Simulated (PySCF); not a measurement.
## A fit for the 15N shielding

GIAO PBE0/pcSseg-1 on GFN2-xTB geometries (PySCF 2.14, gas phase, non-relativistic):

```csv
SMILES,IAO charge (e) of N,σ(N) (ppm)
[H]/N=C\C=C1\CCC[SiH2]C1,-0.446,-86.4
C1=N[C@H]2[SiH2]CCCC2=C1,-0.316,-110.7
[H]/N=C\C=C1\C[SiH2]CCCO1,-0.462,-69.9
[H]/N=C/C=C1C[SiH2]C[SiH2]C1,-0.474,-78.9
[H]/N=C\C=C1\CC=C[SiH2]C1,-0.443,-89.3
```

Q: Fit σ(N) as a line in the IAO charge of N. How well does it hold?

A: σ = -180.8 − 219.1 x, with x in e; correlation -0.92, rms deviation 5.3 ppm, largest 9.7 ppm at `[H]/N=C\C=C1\C[SiH2]CCCO1`. A charge says how many electrons sit at the atom, not how easily they circulate, so such a line holds only within like compounds.

Q: A further member, `[H]/N=C\C=C1\CC[SiH2][SiH2]C1`, has x = -0.444. What does the line predict, and what does the calculation give?

A: The line gives -83.5 ppm; the calculation -88.7 ppm, a difference of -5.2 ppm, within the usual scatter of the fit.

Run times: 6 timed runs behind this (PBE0/pcSseg-1 NMR shielding; inputs of 20 to 23 atoms) took 75 s to 2.8 min of wall time each (median 92 s), on one thread of Arm Neoverse N1 or Intel Xeon at 2.5 GHz. The hosts were shared, so the times are rough.
